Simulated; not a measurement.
Results of a calculation; reference values are marked as such.
Neutral holmium, configuration [Kr] 4d10 4f11 5s2 5p5.5 6s2 6p0.5 (fractional occupations, a model configuration).

Code: a radial shooting solver on a logarithmic mesh with Libxc functionals. Model: Dirac Kohn-Sham, LDA (Slater exchange, Perdew-Wang correlation), spin-unpolarised, spherical densities, finite nucleus; open shells fill j = l - 1/2 first; Fermi nuclear charge, rms radius 5.2022 fm.

Energy parts (eV):
part                      energy
total                 -343374.31
kinetic                377644.01
electron-nucleus      -848109.94
Hartree                134261.64
exchange-correlation    -7170.03

Orbitals (lengths in bohr, moments of r in powers of bohr; r(max) is where P^2 peaks; r(90%) holds 90 % of the orbital's charge):
\begin{tabular}{lrrrrr}
orbital & occ. & eigenvalue (eV) & r(90%) & r(max) & small-component weight \\ \hline
1s1/2 & 2 & -55376.12 & 0.0376 & 0.01312 & 6.26e-02 \\
2s1/2 & 2 & -9261.258 & 0.136 & 0.07485 & 1.39e-02 \\
2p1/2 & 2 & -8819.292 & 0.120 & 0.05625 & 1.40e-02 \\
2p3/2 & 4 & -7963.353 & 0.130 & 0.06238 & 1.29e-02 \\
3s1/2 & 2 & -2069.815 & 0.337 & 0.2117 & 4.47e-03 \\
3p1/2 & 2 & -1875.715 & 0.330 & 0.1991 & 4.42e-03 \\
3p3/2 & 4 & -1697.005 & 0.348 & 0.2119 & 4.10e-03 \\
3d3/2 & 4 & -1362.521 & 0.320 & 0.1674 & 3.99e-03 \\
3d5/2 & 6 & -1323.433 & 0.326 & 0.1710 & 3.90e-03 \\
4s1/2 & 2 & -410.4607 & 0.747 & 0.4843 & 1.44e-03 \\
4p1/2 & 2 & -333.3780 & 0.771 & 0.4868 & 1.36e-03 \\
4p3/2 & 4 & -293.1283 & 0.816 & 0.5144 & 1.24e-03 \\
4d3/2 & 4 & -165.8907 & 0.889 & 0.5181 & 1.06e-03 \\
4d5/2 & 6 & -158.5915 & 0.906 & 0.5271 & 1.03e-03 \\
4f5/2 & 6 & -6.7120 & 1.45 & 0.5204 & 6.07e-04 \\
4f7/2 & 5 & -5.7280 & 1.49 & 0.5259 & 5.91e-04 \\
5s1/2 & 2 & -53.3259 & 1.84 & 1.134 & 2.95e-04 \\
5p1/2 & 2 & -32.3580 & 2.11 & 1.236 & 2.32e-04 \\
5p3/2 & 3.5 & -27.1922 & 2.28 & 1.322 & 2.01e-04 \\
6s1/2 & 2 & -4.8408 & 5.61 & 3.216 & 3.30e-05 \\
6p1/2 & 0.5 & -1.9207 & 7.68 & 4.191 & 1.76e-05 \\
6p3/2 & 0 & -1.6137 & 8.26 & 4.524 & 1.53e-05 \\
\end{tabular}

The highest occupied level is 6p1/2 at -1.921 eV. The electron density at the nucleus is 8.021e+05 e/bohr^3. The density falls to 0.001 e/bohr^3 at r = 5.27 bohr. Summed over all electrons, <r^2> = 84.06 bohr^2, which gives a Langevin (diamagnetic) susceptibility term of -66.6 x 10^-6 cm^3/mol.

Cost: the calculation behind this took 0.12 s (wall time) on one thread (processor not recorded).
